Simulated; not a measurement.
Rb+, 36 electrons, occupied as [Kr]. Calculated with a radial shooting solver on a logarithmic mesh with Libxc functionals: Dirac Kohn-Sham, PBE, spin-unpolarised, spherical densities, point nucleus.

Unscreened Slater integrals over Kohn-Sham orbitals (cm^-1). Large and small components are both included.

\begin{tabular}{lr}
integral & value \\ \hline
F0(4p3/2,4p3/2) & 114830 \\
F2(4p3/2,4p3/2) & 59837 \\
F0(4p3/2,4p1/2) & 116060 \\
G2(4p3/2,4p1/2) & 60418 \\
F0(4p3/2,4s1/2) & 124000 \\
G1(4p3/2,4s1/2) & 82080 \\
F0(4p3/2,3d5/2) & 150310 \\
F2(4p3/2,3d5/2) & 30967 \\
G1(4p3/2,3d5/2) & 9988.0 \\
G3(4p3/2,3d5/2) & 9347.8 \\
F0(4p1/2,4p1/2) & 117340 \\
F0(4p1/2,4s1/2) & 125600 \\
G1(4p1/2,4s1/2) & 84045 \\
F0(4p1/2,3d5/2) & 153300 \\
G3(4p1/2,3d5/2) & 9828.1 \\
F0(4s1/2,4s1/2) & 136020 \\
F0(4s1/2,3d5/2) & 173950 \\
G2(4s1/2,3d5/2) & 14328 \\
F0(3d5/2,3d5/2) & 381270 \\
F2(3d5/2,3d5/2) & 184270 \\
F4(3d5/2,3d5/2) & 116290 \\
\end{tabular}

Cost: the calculation behind this needed 0.1 s of wall time on one thread (processor not recorded).
